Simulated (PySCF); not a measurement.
PySCF input for Ga(H)(OH)2(PH3) (GaH₆O₂P), SMILES P.[OH][GaH][OH] (of its parts, which are bonded in the computed structure), neutral, multiplicity 1, HF/pcSseg-1. The structure is a stationary point at PBE-D3(BJ)/def2-SVP. The structure was generated by enumeration; whether it is a known compound was not checked. One conformer was computed; it need not be the lowest.

```python
import numpy as np
from pyscf import gto, scf, dft
from pyscf.prop.nmr import rhf as nmr

mol = gto.M(
    atom='''
    Ga    0.42603684    0.60010592    0.20923869
    H     1.97504694    0.71989841   -0.00836504
    O    -0.42174875    0.64358642    1.82003255
    H     0.20981470    0.64145038    2.56135008
    O    -0.72457498    1.04759757   -1.14114870
    H    -1.60292310    1.23974213   -0.76231552
    P    -0.20007732   -1.84417093   -0.69893393
    H    -0.08354747   -1.88041149   -2.12304270
    H    -1.62369225   -1.95596385   -0.63695089
    H     0.08990866   -3.23490696   -0.46413685
    ''',
    basis='pcSseg-1',
    charge=0,
    spin=0,
    max_memory=1600,
    verbose=3,
)
mf = scf.RHF(mol)
mf.conv_tol = 1e-10
mf.max_cycle = 100
mf.kernel()
n = nmr.NMR(mf)
n.verbose = 2
n.max_cycle_cphf = 60
sigma = n.kernel()
print('atom   isotropic/ppm   span/ppm')
for i, s in enumerate(sigma):
    w = np.linalg.eigvalsh((s + s.T) / 2)
    print(f'{mol.atom_symbol(i):2s}{i + 1:3d} {w.mean():14.3f} {w[2] - w[0]:11.3f}')
```

It prints:

```
converged SCF energy = -2416.97712511528
atom   isotropic/ppm   span/ppm
Ga  1       1693.032     362.087
H   2         27.357      17.281
O   3        324.531      20.190
H   4         30.755      23.971
O   5        315.922      53.626
H   6         30.939      21.683
P   7        548.617      22.092
H   8         28.182      11.673
H   9         28.279      10.700
H  10         28.398      13.006
```

The run converged.
